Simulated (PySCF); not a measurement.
F2H5NSi2. Atoms are numbered in the order given.

```xyz
10

Si     1.0059     0.4042     0.0000
F      1.4073    -0.4977     1.3122
F      1.4073    -0.4977    -1.3122
Si    -1.3432     0.6159     0.0000
N     -2.1413    -0.9454     0.0000
H      1.9067     1.6079     0.0000
H     -1.7658     1.3690    -1.2323
H     -1.7658     1.3690     1.2323
H     -1.9984    -1.5253     0.8334
H     -1.9984    -1.5253    -0.8334
```
Charge 0, spin multiplicity 1.

Geometry: PBE-D3(BJ)/def2-SVP. The structure was generated by enumeration, and PubChem lists no compound with its InChIKey, so it may never have been made. One conformer was computed; it need not be the lowest.

All values below come from PBE/def2-TZVP (PySCF).

ESP charges are fitted to the potential on shells at 1.4 to 2.0 van der Waals radii. Atomic charges (e):

```csv
atom,IAO,ESP fit,meta-Löwdin
Si1,1.12,0.33,1.00
F2,-0.52,-0.21,-0.48
F3,-0.52,-0.21,-0.48
Si4,0.55,0.30,0.43
N5,-0.82,-0.83,-0.69
H6,-0.14,-0.03,-0.11
H7,-0.10,-0.04,-0.07
H8,-0.10,-0.04,-0.07
H9,0.27,0.36,0.24
H10,0.27,0.36,0.24
```

Computed Mayer and Wiberg (Löwdin basis) orders of the bonds:
```
bond     Mayer  Wiberg
-------  -----  ------
Si1–F2    1.11    1.71
Si1–F3    1.11    1.71
Si1–Si4   0.89    1.07
Si4–N5    1.16    1.55
Si1–H6    0.88    0.93
Si4–H7    0.92    0.93
Si4–H8    0.92    0.93
N5–H9     0.91    0.95
N5–H10    0.91    0.95
```
